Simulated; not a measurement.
The gradient vanishes at this geometry of H5NSi2.

```xyz
8

Si     0.2684     0.4915    -0.2262
N      1.6428    -0.2856     0.4354
Si    -1.7768    -0.1728    -0.2088
H      0.6905     1.7688    -0.8614
H      1.6129    -1.1721     0.9244
H      2.5705     0.1179     0.3847
H     -2.2230    -1.4437     0.4180
H     -2.7853     0.6961    -0.8659
```
Charge 0, spin multiplicity 1.

Problem. Minimum or saddle, according to PBE/def2-TZVP, restricted?

Solution. Saddle of order 2, 379i, 136i cm⁻¹. Modes (cm⁻¹): 379i, 136i, 172, 245, 337, 444, 512, 542, 686, 823, 860, 914 (the lowest ones). The lowest imaginary mode moves mainly H7, H8, H4, H6. Stepping along it and relaxing lowers the energy by 6.63 kcal/mol: the bonds are kept (that point against this one: Si–Si 2.25 against 2.15 Å; sorted bond angles differing by up to 21°; H–Si–Si–N torsions 47/152° against 0/180°), and the point group is then C1 (minimum). Another start of this set ends 11.3 kcal/mol lower than the final point (N1[SiH2][SiH2]1; C2v).
